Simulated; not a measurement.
Rn III, configuration [Hg] 6p4.

All-electron calculation, scalar-relativistic Kohn-Sham, r2SCAN, spin-polarised, spherical densities, finite nucleus; open shells are filled with parallel spins first (spin-orbit coupling, left out, can overturn this in heavy ions); meta-GGA in the generalised Kohn-Sham scheme; Fermi nuclear charge, rms radius 5.6915 fm. Program: a radial shooting solver on a logarithmic mesh with Libxc functionals.

Energy parts (hartree):
part                       energy
total                 -23549.0439
kinetic                26986.2884
electron-nucleus      -59005.6175
Hartree                 8889.7515
exchange-correlation    -419.4664

Orbitals (lengths in bohr, moments of r in powers of bohr; <r^-3> diverges for s and p1/2):
1s up: occ. 1; eigenvalue (hartree) -3626.760; <r^4> 2.787e-07; <r> 0.01504
1s down: occ. 1; eigenvalue (hartree) -3626.757; <r^4> 2.787e-07; <r> 0.01504
2s up: occ. 1; eigenvalue (hartree) -662.2541; <r^4> 0.00003937; <r> 0.06324
2s down: occ. 1; eigenvalue (hartree) -662.2537; <r^4> 0.00003937; <r> 0.06324
2p up: occ. 3; eigenvalue (hartree) -561.7519; <r^4> 0.00003380; <r^-3> 35860; <r> 0.05800
2p down: occ. 3; eigenvalue (hartree) -561.7503; <r^4> 0.00003380; <r^-3> 35860; <r> 0.05800
3s up: occ. 1; eigenvalue (hartree) -163.4585; <r^4> 0.001397; <r> 0.1630
3s down: occ. 1; eigenvalue (hartree) -163.4575; <r^4> 0.001397; <r> 0.1630
3p up: occ. 3; eigenvalue (hartree) -134.9257; <r^4> 0.001598; <r^-3> 8493; <r> 0.1659
3p down: occ. 3; eigenvalue (hartree) -134.9245; <r^4> 0.001598; <r^-3> 8493; <r> 0.1659
3d up: occ. 5; eigenvalue (hartree) -107.4842; <r^4> 0.001231; <r^-3> 994.5; <r> 0.1506
3d down: occ. 5; eigenvalue (hartree) -107.4829; <r^4> 0.001231; <r^-3> 994.5; <r> 0.1506
4s up: occ. 1; eigenvalue (hartree) -39.81658; <r^4> 0.02948; <r> 0.3565
4s down: occ. 1; eigenvalue (hartree) -39.81398; <r^4> 0.02948; <r> 0.3565
4p up: occ. 3; eigenvalue (hartree) -30.43703; <r^4> 0.03995; <r^-3> 2144; <r> 0.3813
4p down: occ. 3; eigenvalue (hartree) -30.43443; <r^4> 0.03994; <r^-3> 2144; <r> 0.3812
4d up: occ. 5; eigenvalue (hartree) -20.06629; <r^4> 0.05221; <r^-3> 225.4; <r> 0.3986
4d down: occ. 5; eigenvalue (hartree) -20.06330; <r^4> 0.05218; <r^-3> 225.4; <r> 0.3985
4f up: occ. 7; eigenvalue (hartree) -8.78382; <r^4> 0.07210; <r^-3> 47.90; <r> 0.4073
4f down: occ. 7; eigenvalue (hartree) -8.78043; <r^4> 0.07205; <r^-3> 47.91; <r> 0.4072
5s up: occ. 1; eigenvalue (hartree) -8.27249; <r^4> 0.6270; <r> 0.7709
5s down: occ. 1; eigenvalue (hartree) -8.26479; <r^4> 0.6280; <r> 0.7713
5p up: occ. 3; eigenvalue (hartree) -5.53690; <r^4> 1.062; <r^-3> 442.2; <r> 0.8713
5p down: occ. 3; eigenvalue (hartree) -5.53191; <r^4> 1.058; <r^-3> 441.4; <r> 0.8714
5d up: occ. 5; eigenvalue (hartree) -2.47288; <r^4> 2.799; <r^-3> 34.52; <r> 1.075
5d down: occ. 5; eigenvalue (hartree) -2.46329; <r^4> 2.700; <r^-3> 34.76; <r> 1.069
6s up: occ. 1; eigenvalue (hartree) -1.54231; <r^4> 20.15; <r> 1.825
6s down: occ. 1; eigenvalue (hartree) -1.47308; <r^4> 19.59; <r> 1.808
6p up: occ. 3; eigenvalue (hartree) -0.95947; <r^4> 45.83; <r^-3> 59.59; <r> 2.232
6p down: occ. 1; eigenvalue (hartree) -0.88227; <r^4> 48.25; <r^-3> 59.85; <r> 2.246
7s up: occ. 0; eigenvalue (hartree) -0.38944; <r^4> 568.6; <r> 4.181
7s down: occ. 0; eigenvalue (hartree) -0.37791; <r^4> 653.0; <r> 4.368

The highest occupied level is 6p down at -24.008 eV. The spin density at the nucleus is -20.45 e/bohr^3 (1s -1.93, 2s 0.89, 3s 1.26, 4s 1.20, 5s 5.12, 6s -27.01).

The run behind this took 0.52 s (wall time) on one thread (processor not recorded).
